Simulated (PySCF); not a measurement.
Bonds: Hf1-O2, Hf1-O4, Hf1-O6, Hf1-N8, O2-C3, O4-C5, O6-C7, N8-Si9. C3 carries H10, H11, H12; C5 carries H13, H14, H15; C7 carries H16, H17, H18; N8 carries H19; Si9 carries H20, H21, H22.

PySCF 2.14.0 with density-fitted response routines calculation with geometry from PBE0-D3(BJ)/def2-SVP and shieldings: GIAO PBE0/pcSseg-1 (def2-TZVP on Hf); gas phase, fast rotation and ring inversion assumed for equivalent nuclei, scalar relativity only through the core potential, single conformer.

δ = σ(ref) − σ, references computed at the same level: TMS for 13C, 1H, 29Si; 17O against H2O; 15N against NH3.

```json
{"atoms": "H10/H11/H12/H13/H14/H15/H16/H17/H18", "nucleus": "1H", "count": "9", "δ (ppm)": "?"}
{"atoms": "N8", "nucleus": "15N", "count": "1", "δ (ppm)": "84.8"}
{"atoms": "O2/O4/O6", "nucleus": "17O", "count": "3", "δ (ppm)": "?"}
{"atoms": "Si9", "nucleus": "29Si", "count": "1", "δ (ppm)": "-61.6"}
{"atoms": "C3/C5/C7", "nucleus": "13C", "count": "3", "δ (ppm)": "59.8"}
{"atoms": "H20/H21/H22", "nucleus": "1H", "count": "3", "δ (ppm)": "4.70"}
{"atoms": "H19", "nucleus": "1H", "count": "1", "δ (ppm)": "1.82"}
```

Question: Complete the table.

Answer: 
- H10/H11/H12/H13/H14/H15/H16/H17/H18: 3.97 ppm, hydrogen on a carbon bonded to O
- O2/O4/O6: 151.1 ppm, oxygen bonded to C, Hf

Hf is described by an effective core potential, so it has no shielding of its own here; spin–orbit effects on the atoms bonded to it, which can be large, are absent, and the values of these neighbours are rough. The OH or NH signal is concentration- and solvent-dependent in practice; the value given is the gas-phase one. Shifts are as computed, not scaled to solution data. Of 1211 compounds with measured shifts, 218 miss one by over three times the rms of a fit or turn the order of signals round; such compounds aren't used in these exercises. Experimental scales use liquid or dissolved standards, which lie at an offset from isolated NH3 (liquid NH3: subtract about 20 ppm) and H2O (liquid H2O: subtract about 36 ppm).

Run time: the PBE0/pcSseg-1 Hf:def2-TZVP NMR shielding run behind this (22 atoms in its input) took 94 s of wall time on one thread of Arm Neoverse V1, with a peak memory of 1.5 GiB. The host was shared, so the time is rough.
